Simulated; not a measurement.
Starting geometry of a relaxation: AlBr3, start shape: T-shaped.

```xyz
4

Al    -0.5802     0.0000     0.0000
Br    -0.5802     0.0000     2.3209
Br    -0.5802     0.0000    -2.3209
Br     1.7407     0.0000     0.0000
```
Charge 0, spin multiplicity 1.

Task: Where does a relaxation with PBE/def2-TZVP, restricted take it?

Result: After 6 energy evaluations the energy has fallen by 155.2 kJ/mol and the intended bonds are there, in a shape that is trigonal planar. The end point (D3h): minimum.

Final distances Al1–Br2 2.247 Å, Al1–Br3 2.247 Å, Al1–Br4 2.247 Å; angles at Al1 120, 120, 120°.

Bonds are judged by distance (1.2 times the sum of covalent radii, 1.32 for bridging hydrogen, 1.5 where pieces are held stiffly; atoms across a flat four-ring of two O, N, S or halogen bridges, and doubly bridged s-block atoms, are not joined).
